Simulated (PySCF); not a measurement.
## Telling isomers of C6H10O apart by NMR

[PySCF 2.14.0 with density-fitted response routines: GFN2-xTB geometry; B3LYP/pcJ-1 coupling constants (spin–dipole term left out of most H,H and C,H couplings); σ from GIAO-PBE0/pcSseg-1; gas phase; relativity neglected; fast rotation and ring inversion assumed for equivalent nuclei; a single conformation]

Chemical shifts δ = σref − σ; 1H (31.72 ppm), 13C (186.93 ppm) vs TMS, all at this level. Multiplet labels drop J under 1 Hz and among equivalent protons, and merge close values. Unscaled 3J(H,H) run several per cent high. Where no couplings were computed, multiplicities follow the n + 1 count of equivalent neighbours, and m marks all less simple cases (inequivalent or close neighbours, rings, F or P nearby). Shifts are as computed. Against solution values, carbons near 30 ppm lie about +3 ppm off and those near 130 ppm about +5 ppm. Of 1211 compounds with measured shifts, 218 miss one by over three times the rms of a fit or turn the order of signals round; such compounds aren't used in these exercises. OH and NH positions are gas-phase values without hydrogen bonding to other molecules.

(1) Tabulate the signals of `C=C/C=C\COC`, `C1C[C@H]2CC[C@@H]1O2`, `O[C@H]1CC=CCC1`, `C=C(OC)C1CC1` and their relative energies.

(2) What is the quickest way to tell O[C@H]1CC=CCC1 from C=C(OC)C1CC1?

(3) What is the quickest way to tell C1C[C@H]2CC[C@@H]1O2 from C=C(OC)C1CC1?

(4) What is the quickest way to tell C=C/C=C\COC from C=C(OC)C1CC1?

## Answers

(1) 
```json
{"SMILES": "C=C/C=C\\COC", "carbon types": "3×CH 2×CH2 1×CH3", "δC": "141.5, 140.2, 134.1, 124.7, 75.5, 61.1", "δH": "6.54 (m, 1H), 6.12 (m, 1H), 5.99 (m, 1H), 5.44 (m, 1H), 5.43 (m, 1H), 4.37 (d, 2H), 3.53 (s, 3H)", "E rel. (kcal/mol)": "39.3"}
{"SMILES": "C1C[C@H]2CC[C@@H]1O2", "carbon types": "2×CH 4×CH2", "δC": "78.5, 33.5", "δH": "4.46 (m, 2H), 1.71 (m, 4H), 1.22 (m, 4H)", "E rel. (kcal/mol)": "0.0"}
{"SMILES": "O[C@H]1CC=CCC1", "carbon types": "3×CH 3×CH2", "δC": "135.0, 133.3, 72.2, 41.5, 37.4, 30.7", "δH": "5.96 (m, 1H), 5.91 (m, 1H), 3.72 (m, 1H), 2.63 (m, 1H), 2.39 (m, 1H), 2.23 (m, 1H), 2.07 (m, 1H), 1.76 (m, 1H), 1.14 (m, 1H), -0.05 (br s, 1H)", "E rel. (kcal/mol)": "5.8"}
{"SMILES": "C=C(OC)C1CC1", "carbon types": "1×C 1×CH 3×CH2 1×CH3", "δC": "178.4, 73.1, 56.2, 16.9, 13.2", "δH": "3.72 (s, 3H), 3.60 (br s, 1H), 3.32 (br s, 1H), 1.29 (m, 1H), 0.81 (m, 2H), 0.41 (m, 2H)", "E rel. (kcal/mol)": "36.9"}
```

Energies are electronic energies at PBE0/pcSseg-1 on these geometries, without zero-point or thermal terms, each for the one conformer computed, which needn't be the lowest.

(2) Count the carbon signals: 6 against 5. The first has an alkene CH at 135.0 ppm, the second an alkene carbon bearing oxygen (C) at 178.4 ppm. In the proton spectra the most deshielded non-exchanging signals are 5.96 (m, 1H) and 3.72 (s, 3H).

(3) Count the carbon signals: 2 against 5. The first has an sp3 CH bonded to O at 78.5 ppm, the second an alkene carbon bearing oxygen (C) at 178.4 ppm. In the proton spectra the most deshielded non-exchanging signals are 4.46 (m, 2H) and 3.72 (s, 3H).

(4) Count the carbon signals: 6 against 5. The first has an alkene CH at 141.5 ppm, the second an alkene carbon bearing oxygen (C) at 178.4 ppm. In the proton spectra the most deshielded non-exchanging signals are 6.54 (m, 1H) and 3.72 (s, 3H).

Wall time of the runs with 17 atoms in the input: PBE0/pcSseg-1 NMR shielding (4 runs), 14 to 20 s each; B3LYP/pcJ-1 indirect spin-spin coupling, 74 s. They ran on one thread (processor not recorded). This isn't a like-for-like benchmark.
